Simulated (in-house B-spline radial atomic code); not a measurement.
The numbers below are computed, except where a source is named.
Extrapolating the RPA correlation energy in partial waves: neutral francium

All-electron RPA on Hartree-Fock orbitals from a B-spline radial code for spherical atoms, scalar-relativistic (spin-free one-electron X2C), finite nucleus, configuration [Rn] 7s1, highest spin. Without the two-electron picture change, the correlation of inner shells comes somewhat too large for so heavy an element. RPA overbinds a lone outer s electron by self-correlation, and G0W0 tends to as well. With empty states up to angular momentum L the sums are:

| L | E_c(L) (hartree) |
| --- | --- |
| 5 | -6.222834 |
| 6 | -6.635871 |
| 7 | -6.862018 |

For large l each further wave adds A/(l + 1/2)⁴, because the basis must build the cusp where two electrons meet.

Question: Estimate the limit from L = 6 and L = 7.

Answer: Wave 7 adds -0.226147, against a sum of (l + 1/2)⁻⁴ of 3.16049e-04, so A = -715.54. The sum over l > 7 is ζ(4, 8.5) = 6.4602e-04, close to 1/(3 × 8³) = 6.5104e-04. The tail is -0.462258 and the limit -7.32428 hartree.

Question: How good is the estimate?

Answer: A run to L = 11 sums to -7.14762 and extrapolates to -7.25147 hartree, 10.67 millihartree from the run before, so it has not settled and is itself too deep. The estimate differs from that by -72.81 millihartree, while the bare sum at L = 7 misses 389.4 millihartree (5.4 %).

Cost: 7 timed runs behind this took 14 to 26 s of wall time each (median 20 s), on one thread (processor not recorded).
